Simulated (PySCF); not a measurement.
Calculation: B3LYP-D3(BJ)/def2-TZVP // TPSS-D3(BJ)/def2-SVP (PySCF 2.14.0). Gas-phase values, no solvent. One relaxed conformer stands for a flexible species; it need not be the lowest. B3LYP has the VWN-RPA correlation part, as in Gaussian. 

Reference species: [Zn(Cl)2] (neutral, multiplicity 1).

```
Quantity                                    Result
----------------------------------------  --------
HOMO                                      -8.86 eV
charge on the central atom (meta-Löwdin)    1.23 e
LUMO                                      -2.11 eV
charge on the central atom (Mulliken)       0.60 e
```

Changed species: [Zn(N(CH3)2)2] (2 of 2 Cl replaced by N(CH3)2; the reference has 0 of 2 Cl replaced by N(CH3)2).

### Question
What does the change do to the HOMO, charge on the central atom (meta-Löwdin), LUMO and charge on the central atom (Mulliken)?

### Answer
the HOMO increases by 3.33 eV, to -5.53 eV; the charge on the central atom (meta-Löwdin) falls by 0.11 e, to 1.12 e; the LUMO increases by 1.58 eV, to -0.53 eV; the charge on the central atom (Mulliken) decreases by 0.42 e, to 0.18 e.
